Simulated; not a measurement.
Reactions of C₃H₅F₃, SMILES `CC(F)C(F)F`.

Isolated molecules relaxed with PBE0-D4/def2-TZVP; ΔE leaves out vibrations. CBS: MP2 limit from def2 TZ/QZ plus the TZ coupled-cluster correction, frozen cores. This one scheme is used for every species. Double bonds are as drawn, so ΔE can hold a change between cis and trans. Each species was taken in one conformer, which may not be the lowest.

(1) Order these by ΔE at CCSD(T)/CBS, lowest first. (An estimate is asked.)
A. `CC(F)C(F)F` + `OC(F)F` → `CC(F)OC(F)F` + difluoromethane
B. `CC(F)C(F)F` + `[OH][Al]([F])[SH]` → `C[O][Al]([F])[SH]` + `FCC(F)F`
C. `CC(F)C(F)F` + `FCOCF` → `FCOC(F)C(F)F` + `CCF`
D. `CC(F)C(F)F` + `F/C=C/C(F)F` → `F/C(=C/C(F)F)C(F)F` + `CCF`

Largest T1 diagnostic: 0.012, for `F/C(=C/C(F)F)C(F)F`.

Results:

(1) C (+8.8 kJ/mol), D (+23.3 kJ/mol), A (+31.3 kJ/mol), B (+81.6 kJ/mol).

Wall-clock times of runs on species here: PBE0-D4/def2-TZVP vibrational analysis (9 runs), 7 s to 3.2 min each. They ran on 2 to 4 threads of various AMD EPYC and Arm Neoverse processors (where recorded), plus one NVIDIA H100 GPU for one of the runs. Some shared hosts and GPUs; development build.
